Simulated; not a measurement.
Values are calculated unless marked as measured or tabulated.
All-electron atom: Cl13+ in [He] 2s1 2p1 (not the ground configuration). Level of theory: scalar-relativistic Kohn-Sham, PBEsol, spin-polarised, spherical densities, finite nucleus; open shells are filled with parallel spins first; Fermi nuclear charge, rms radius 3.3654 fm (a radial shooting solver on a logarithmic mesh with Libxc functionals).

Radial electron density D(r) = 4 pi r^2 rho(r):

| r (bohr) | D(r) (e/bohr) | spin D(r) |
|---|---|---|
| 0.003309 | 0.4060 | 0.0203 |
| 0.003672 | 0.4929 | 0.0246 |
| 0.004107 | 0.6066 | 0.0303 |
| 0.004593 | 0.7451 | 0.0372 |
| 0.005097 | 0.9004 | 0.0450 |
| 0.005701 | 1.102 | 0.0550 |
| 0.006377 | 1.345 | 0.0671 |
| 0.007075 | 1.614 | 0.0805 |
| 0.007914 | 1.959 | 0.0976 |
| 0.008852 | 2.370 | 0.118 |
| 0.009822 | 2.818 | 0.140 |
| 0.01099 | 3.383 | 0.168 |
| 0.01229 | 4.043 | 0.201 |
| 0.01363 | 4.747 | 0.235 |
| 0.01525 | 5.612 | 0.277 |
| 0.01706 | 6.591 | 0.325 |
| 0.01893 | 7.604 | 0.373 |
| 0.02117 | 8.800 | 0.430 |
| 0.02368 | 10.09 | 0.491 |
| 0.02628 | 11.36 | 0.549 |
| 0.02939 | 12.77 | 0.612 |
| 0.03287 | 14.17 | 0.673 |
| 0.03648 | 15.42 | 0.725 |
| 0.0408 | 16.65 | 0.772 |
| 0.04563 | 17.66 | 0.808 |
| 0.05063 | 18.34 | 0.827 |
| 0.05664 | 18.73 | 0.832 |
| 0.06335 | 18.68 | 0.823 |
| 0.07029 | 18.22 | 0.807 |
| 0.07862 | 17.27 | 0.791 |
| 0.08794 | 15.90 | 0.795 |
| 0.09758 | 14.32 | 0.836 |
| 0.1091 | 12.44 | 0.950 |
| 0.1221 | 10.52 | 1.17 |
| 0.1355 | 8.883 | 1.48 |
| 0.1515 | 7.416 | 1.96 |
| 0.1695 | 6.366 | 2.59 |
| 0.188 | 5.796 | 3.27 |
| 0.2103 | 5.572 | 4.04 |
| 0.2352 | 5.623 | 4.78 |
| 0.261 | 5.761 | 5.31 |
| 0.292 | 5.829 | 5.62 |
| 0.3266 | 5.666 | 5.58 |
| 0.3624 | 5.239 | 5.21 |
| 0.4053 | 4.500 | 4.49 |
| 0.4533 | 3.566 | 3.56 |
| 0.503 | 2.652 | 2.65 |
| 0.5626 | 1.753 | 1.75 |
| 0.6293 | 1.040 | 1.04 |
| 0.6983 | 0.5761 | 0.576 |
| 0.781 | 0.2686 | 0.269 |
| 0.8736 | 0.1083 | 0.108 |
| 0.9694 | 0.04027 | 0.0403 |
| 1.084 | 0.01166 | 0.0117 |
| 1.213 | 0.002763 | 0.00276 |
| 1.346 | 0.0005946 | 0.000595 |

D(r) has 2 maxima, at r = 0.0594, 0.287 bohr, and minima at 0.215 bohr, inside which lie 2.27 electrons.

Time and hardware: the calculation behind this took 0.07 s on one thread (processor not recorded).
